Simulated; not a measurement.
Reactions of C$_{4}$H$_{5}$FO (`OC(F)C1C=C1`).

Computed with an electronic-structure code on PBE0-D4/def2-TZVP structures; ΔE is electronic, products minus reactants. CBS: MP2 limit from def2 TZ/QZ plus the TZ coupled-cluster correction, frozen cores. This one scheme is used for every species. DFT in def2-TZVPP. B3LYP here is the variant with VWN-RPA as its local correlation; programs differ in this. One conformer a species, not always the lowest.

```
                                                reaction  ωB97X-V (kcal/mol)  B3LYP-D4 (kcal/mol)  PBE-D4 (kcal/mol)  PBE0-D4 (kcal/mol)
               `OC(F)C1C=C1` + H₂O → `OC(O)F` + `C1=CC1`                 2.6                  3.0                3.1                 3.0
                 `OC(F)C1C=C1` + H–F → `FC1C=C1` + `OCF`                 6.6                  6.0                6.6                 7.6
                `OC(F)C1C=C1` + HCl → `ClC1C=C1` + `OCF`                 6.5                  4.9                4.8                 5.7
`OC(F)C1C=C1` + `F[SiH2]F` → `OC(F)[SiH](F)F` + `C1=CC1`                 4.3                  3.0                2.8                 3.8
```

Give the CCSD(T)/CBS values in the same order. (Estimate.)

The program gave: 5.1, 10.4, 7.1, 4.7 kcal/mol.

Largest T1 diagnostic: 0.012, for `OC(F)[SiH](F)F`.

Wall times of runs on species here (2 to 11 atoms): PBE-D4/def2-TZVPP single point (11 runs), 0.2 to 2.2 s each; PBE0-D4/def2-TZVP vibrational analysis (9 runs), 0.8 to 76 s each. They ran on 2 to 4 threads of various AMD EPYC, Arm Neoverse and Intel Xeon processors (where recorded). Some hosts were shared with other jobs. The program was a development build.
